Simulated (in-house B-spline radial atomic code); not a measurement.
# The lawrencium ion Lr³⁺: [Xe] 4f14 5d9 5f14 6s2 6p6 7f1 (an excited or competing configuration)

Method: Dirac-Hartree-Fock, average of configuration, Fermi nucleus of rms radius 5.94651 fm. Calculated with a radial B-spline atomic code at the basis-set limit.

Screening seen three ways: the hydrogenic charge with the same mean radius, Z_r = [3n² - l(l+1)]/(2<r>), the one with the same energy, Z_e = n√(-2ε), and Slater's rules. Values are occupation-weighted means over j. An effective charge above Z reflects the relativistic contraction of the inner shells.

| shell | electrons | ε (eV) | <r> (bohr) | Z_r | Z_e | Slater |
| --- | --- | --- | --- | --- | --- | --- |
| 1s | 2 | -154230 | 0.01143 | 131.22 | 106.47 | 102.70 |
| 2s | 2 | -30381 | 0.04703 | 127.59 | 94.51 | 98.85 |
| 2p | 6 | -24845 | 0.04526 | 110.46 | 85.46 | 98.85 |
| 3s | 2 | -8064.6 | 0.1233 | 109.53 | 73.04 | 91.75 |
| 3p | 6 | -6523.9 | 0.129 | 96.90 | 65.69 | 91.75 |
| 3d | 10 | -5104.1 | 0.1202 | 87.32 | 58.11 | 81.85 |
| 4s | 2 | -2267.3 | 0.2655 | 90.40 | 51.64 | 75.25 |
| 4p | 6 | -1751.9 | 0.2879 | 79.90 | 45.39 | 75.25 |
| 4d | 10 | -1220.5 | 0.3008 | 69.82 | 37.89 | 63.85 |
| 4f | 14 | -739.12 | 0.2894 | 62.20 | 29.48 | 52.45 |
| 5s | 2 | -581.41 | 0.539 | 69.57 | 32.69 | 45.35 |
| 5p | 6 | -409.71 | 0.6066 | 60.17 | 27.44 | 45.35 |
| 5d | 9 | -224.88 | 0.7036 | 49.03 | 20.33 | 32.20 |
| 6s | 2 | -122.56 | 1.171 | 46.12 | 18.01 | 14.20 |
| 6p | 6 | -76.337 | 1.425 | 37.20 | 14.21 | 14.20 |
| 5f | 14 | -61.057 | 0.9387 | 33.56 | 10.59 | 21.45 |
| 7f | 1 | -8.6211 | 7.997 | 8.44 | 5.57 | 4.00 |

The least bound orbital is 7f7/2 at -8.614 eV, and it is also the most diffuse (<r> = 8.007 bohr). The part-filled 5d shell lies below the filled 5f shell in orbital energy.

Spin-orbit splittings of the orbital energies (j = l + 1/2 above j = l - 1/2 when positive): 2p 6836 eV, 3p 1635 eV, 3d 304.4 eV, 4p 454.5 eV, 4d 79.63 eV, 4f 22.25 eV, 5p 120 eV, 5d 18.14 eV, 6p 22.24 eV, 5f 3.032 eV, 7f 0.01744 eV.

For the 1s electron the small component carries 16.7 % of the norm, the zero-frequency Breit interaction raises the level by 766.1 eV, self-energy by 565.1 eV, and vacuum polarisation lowers it by 169.1 eV.

Time and hardware: the run behind this needed 2.4 s on one thread (processor not recorded).
